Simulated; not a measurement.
Task: The mendelevium ion Md6+ is in [Rn] 5f(5/2: 6, 7/2: 3). Calculated with a radial shooting solver on a logarithmic mesh with Libxc functionals: Dirac Kohn-Sham, BLYP, spin-unpolarised, spherical densities, finite nucleus; Fermi nuclear charge, rms radius of each element as measured or else 0.836 A^(1/3) + 0.57 fm. Sub-shells are occupied by j as written (lower j first in brackets). One electron is removed from 6p1/2, 5f5/2, 6p3/2, 5f7/2 in turn, with full relaxation. Which removal costs least, and what does each cost?

Result: 5f7/2 98.158 eV; 5f5/2 100.92 eV; 6p3/2 102.86 eV; 6p1/2 123.93 eV. The 5f7/2 electron leaves first.

Cost: 5 timed runs behind this needed 0.2 to 0.21 s of wall time each (median 0.21 s), on one thread (processor not recorded).
